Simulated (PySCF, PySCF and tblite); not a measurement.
A run on one conformer of C₂H₈O₃Si₃, numbered as in [CH2:1]=[CH:2][SiH:3]1[O:4][SiH2:5][O:6][SiH2:7][O:8]1, from an ensemble study. The sound level was B97-2/pcSseg-1 (IEF-PCM, tetrahydrofuran) on GFN2-xTB geometries.

Input:

```
{"job": {"xc": "B97-2", "basis": "pcSseg-1", "solvent": "tetrahydrofuran", "gauge": [3, 0, 0], "kind": "nmr", "pop": false}, "charge": 0, "multiplicity": 1}
C      2.701073     0.122152     0.928117
C      1.888575     1.060221     0.465794
Si     0.475401     0.750160    -0.729634
O     -0.894563     1.363984    -0.091170
Si    -2.300203     0.649113     0.297775
O     -2.192740    -0.941623    -0.016888
Si    -0.967111    -1.830543    -0.607250
O      0.290714    -0.856613    -0.930196
H      3.512451     0.335906     1.607990
H      2.580258    -0.908922     0.638328
H      2.048610     2.085264     0.775623
H      0.590579     1.315133    -2.068247
H     -3.314920     1.187826    -0.593577
H     -2.463621     0.789494     1.735747
H     -0.547225    -2.733597     0.453042
H     -1.414877    -2.379009    -1.876864
```

Command: OMP_NUM_THREADS=1 python ens_run.py task.json out

Output:

```
coarse grid: 15264 points
cycle   1  E = -1174.9258339428  dE =  1.288e+00  |g| = 1.266e+00  |ddm| = 3.908e+00
cycle   2  E = -1174.5542016559  dE =  3.716e-01  |g| = 1.887e+00  |ddm| = 2.327e+00
cycle   3  E = -1175.2019027751  dE = -6.477e-01  |g| = 1.009e-01  |ddm| = 1.614e+00
cycle   4  E = -1175.2037534462  dE = -1.851e-03  |g| = 4.799e-02  |ddm| = 1.364e-01
cycle   5  E = -1175.2043364503  dE = -5.830e-04  |g| = 7.124e-03  |ddm| = 4.161e-02
cycle   6  E = -1175.2043462637  dE = -9.813e-06  |g| = 3.327e-03  |ddm| = 8.883e-03
cycle   7  E = -1175.2043485028  dE = -2.239e-06  |g| = 1.187e-03  |ddm| = 2.902e-03
final grid: 134800 points
cycle   8  E = -1175.2779864018  dE = -4.028e-05  |g| = 8.873e-03  |ddm| = 2.304e-02
cycle   9  E = -1175.2779734034  dE =  1.300e-05  |g| = 1.192e-02  |ddm| = 1.336e-02
cycle  10  E = -1175.2779974824  dE = -2.408e-05  |g| = 1.017e-03  |ddm| = 8.397e-03
cycle  11  E = -1175.2779976266  dE = -1.443e-07  |g| = 1.686e-04  |ddm| = 6.513e-04
cycle  12  E = -1175.2779976320  dE = -5.376e-09  |g| = 8.052e-05  |ddm| = 1.710e-04
cycle  13  E = -1175.2779976335  dE = -1.528e-09  |g| = 8.632e-06  |ddm| = 5.676e-05
cycle  14  E = -1175.2779976336  dE = -1.455e-11  |g| = 2.440e-06  |ddm| = 9.769e-06
converged SCF energy = -1175.2779976336

GIAO shielding tensors (ppm)
atom      isotropic    diamagn.    paramagn.     s11        s22        s33       span
  0 C      122.251     487.556    -365.306    -11.840    103.314    275.278    287.118
  1 C      153.421     527.345    -373.924      0.140    151.742    308.380    308.239
  2 Si     509.426    1199.185    -689.760    408.935    526.479    592.862    183.927
  3 O      313.470     582.458    -268.988    174.308    288.967    477.134    302.826
  4 Si     351.927     803.576    -451.648    294.316    317.974    443.493    149.176
  5 O      190.280     323.761    -133.481     14.751    103.854    452.234    437.483
  6 Si     420.902     977.571    -556.668    344.112    428.405    490.191    146.079
  7 O      424.656     785.305    -360.649    337.939    429.154    506.875    168.936
  8 H       66.048     118.539     -52.491     27.246     79.704     91.195     63.949
  9 H      101.290     229.333    -128.042     48.777    117.881    137.213     88.435
 10 H       72.782     112.724     -39.943      4.495     91.314    122.535    118.040
 11 H       52.420     102.016     -49.596    -58.186     46.661    168.784    226.970
 12 H     -133.821    -318.698     184.877   -259.730   -234.204     92.471    352.201
 13 H      -21.429     -76.716      55.287   -166.597    -65.847    168.155    334.752
 14 H       63.560     116.278     -52.718    -75.717     60.215    206.182    281.899
 15 H      -52.526    -134.545      82.019   -175.092   -111.618    129.132    304.224
```

Q: What is wrong with this calculation, and what did it do to the result?

A: The setting at fault: common gauge origin in a small basis. The run converged. Shieldings averaged over the conformers (ppm), as run and sound:
```json
{"atoms": "C1", "as run": "119.9", "sound": "44.5"}
{"atoms": "C2", "as run": "149.8", "sound": "48.2"}
{"atoms": "Si3", "as run": "507.0", "sound": "398.4"}
{"atoms": "O4/O8", "as run": "367.5", "sound": "251.0"}
{"atoms": "Si5/Si7", "as run": "388.0", "sound": "396.4"}
{"atoms": "O6", "as run": "194.8", "sound": "253.7"}
{"atoms": "H1a", "as run": "63.5", "sound": "25.1"}
{"atoms": "H1b", "as run": "100.0", "sound": "25.4"}
{"atoms": "H2", "as run": "69.9", "sound": "25.5"}
{"atoms": "H3", "as run": "51.3", "sound": "26.7"}
{"atoms": "H5a/H7a", "as run": "-89.2", "sound": "26.7"}
{"atoms": "H5b/H7b", "as run": "20.8", "sound": "26.7"}
```

Run times (inputs of 16 atoms): wall time on one thread of Intel Xeon at 2.5 GHz. For example: common gauge origin B97-2/pcSseg-1 NMR shielding in PySCF, 53 s. The hosts were shared with other jobs.
